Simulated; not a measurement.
`[CH3][Hf]([F])([F])[F]` + H–F → `[F][Hf]([F])([F])[F]` + CH₄ at 700 K and 1 bar (ligand exchange at the Hf–C bond).

Gas-phase electronic energies from the program, PBE0-D4/def2-TZVP geometries. CCSD(T)/CBS adds triple-zeta CCSD(T) − MP2 to the extrapolated MP2 energy (def2 sets, frozen cores). This one scheme is used for every species. Elements past krypton have def2 core potentials. For Hf outer-core shells are correlated without core-valence functions, which leaves a few kJ/mol of doubt a bond.

```
                 species  CCSD(T)/CBS energy (Eh)  H − E (kJ/mol)  S (J/(mol·K))
`[CH3][Hf]([F])([F])[F]`               -387.39130           180.5          474.9
                     H–F               -100.39570            45.2          198.5
  `[F][Hf]([F])([F])[F]`               -447.40567            79.4          411.0
                     CH₄                -40.46206           145.9          224.0
```

H − E and S are ideal-gas, rigid-rotor, harmonic terms from PBE0-D4/def2-TZVP. 1 Eh = 2625.50 kJ/mol, R = 8.31446 J/(mol·K).

Question: By hand: ΔE, ΔH, ΔS and ΔG.

Answer: ΔE = (-447.40567) + (-40.46206) − (-387.39130) − (-100.39570) = -0.08073 Eh = -212.0 kJ/mol. Δ(H − E) = 79.4 + 145.9 − 180.5 − 45.2 = -0.4, so ΔH = -212.4 kJ/mol. ΔS = 411.0 + 224.0 − 474.9 − 198.5 = -38.4 J/(mol·K). ΔG = -212.4 − 700 × (-38.4)/1000 = -185.5 kJ/mol.

Question: By hand: the equilibrium constant, and the temperature at which ΔG would vanish if ΔH and ΔS stayed fixed.

Answer: log₁₀ K = −ΔG/(RT ln 10) = 13.8. ΔG = 0 at ΔH/ΔS = 5531 K, far beyond where these terms or the molecules hold.

ΔH outweighs TΔS. A doubt of 5 kJ/mol in ΔE shifts log₁₀ K by 0.4 here. These are equilibria of isolated gas molecules and say nothing of rates. Largest T1 diagnostic: 0.016 (customary marks: 0.02 for closed shells, 0.045 for open ones).

Wall-clock times of runs on species here (2 to 8 atoms): PBE0-D4/def2-TZVP relaxation (4 runs), 0.76 to 16 s each; PBE0-D4/def2-TZVP vibrational analysis (4 runs), 1.2 to 71 s each. They ran on 2 to 4 threads of Arm Neoverse V2 (where recorded). Some hosts were shared with other jobs. The program was a development build.
